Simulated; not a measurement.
`[AlH2][SiH2]CS[SiH3]` and `N[SiH2]CS[SiH3]` differ in one atom or group.

PBE0-D4/def2-TZVP geometries, multiplicity 1. Each molecule was computed in one conformer, which needn't be the lowest. `[AlH2][SiH2]CS[SiH3]` holds a close contact that its SMILES doesn't draw: S···Al 2.52 Å.

```
                                          property  `[AlH2][SiH2]CS[SiH3]`
  size of the dipole moment (B3LYP/def2-TZVPP) / D                    3.16
             LUMO energy (ωB97M-V/def2-TZVPP) / eV                    0.79
               HOMO energy (B3LYP/def2-TZVPP) / eV                   -6.70
size of the dipole moment (ωB97M-V/def2-TZVPP) / D                    3.16
                LUMO energy (PBE0/def2-TZVPP) / eV                   -0.93
                 HOMO energy (PBE/def2-TZVPP) / eV                   -5.86
```

**Question.** Give the same properties after the change, and the shifts. (An estimate is asked.)

**Answer.** The calculation gave: 
```json
{"property": "size of the dipole moment (B3LYP/def2-TZVPP) / D", "`N[SiH2]CS[SiH3]`": "0.88", "shift": "-2.28"}
{"property": "LUMO energy (ωB97M-V/def2-TZVPP) / eV", "`N[SiH2]CS[SiH3]`": "1.70", "shift": "0.91"}
{"property": "HOMO energy (B3LYP/def2-TZVPP) / eV", "`N[SiH2]CS[SiH3]`": "-6.76", "shift": "-0.06"}
{"property": "size of the dipole moment (ωB97M-V/def2-TZVPP) / D", "`N[SiH2]CS[SiH3]`": "0.87", "shift": "-2.29"}
{"property": "LUMO energy (PBE0/def2-TZVPP) / eV", "`N[SiH2]CS[SiH3]`": "0.01", "shift": "0.94"}
{"property": "HOMO energy (PBE/def2-TZVPP) / eV", "`N[SiH2]CS[SiH3]`": "-5.80", "shift": "0.06"}
```

With PBE0 the HOMO falls by 0.11 eV and the LUMO rises by 0.94 eV, so the gap widens by about 1.05 eV. PBE moves the HOMO by 0.06 eV and ωB97M-V by -0.32 eV. Dipoles are sizes alone; their direction can turn.

B3LYP here is the variant with VWN-RPA as its local correlation; programs differ in this.

Positive LUMOs are unbound, so they and the gaps depend on the basis.

Wall-clock times of runs on species here (14 atoms): PBE0-D4/def2-TZVPP single point (2 runs), 1.6 to 7.5 s each on 2 to 4 threads, plus one NVIDIA H100 GPU for one of the runs; wB97M-V/def2-TZVPP single point (2 runs), 2.6 to 26 s each on 2 to 4 threads, plus one NVIDIA H100 GPU for one of the runs; PBE0-D4/def2-TZVP relaxation (2 runs), 23 to 63 s each on 2 to 4 threads, plus one NVIDIA H100 GPU for one of the runs. They ran on AMD EPYC 7R13 or Arm Neoverse V1. The hosts and some GPUs were shared, so the times are rough. The program was a development build.
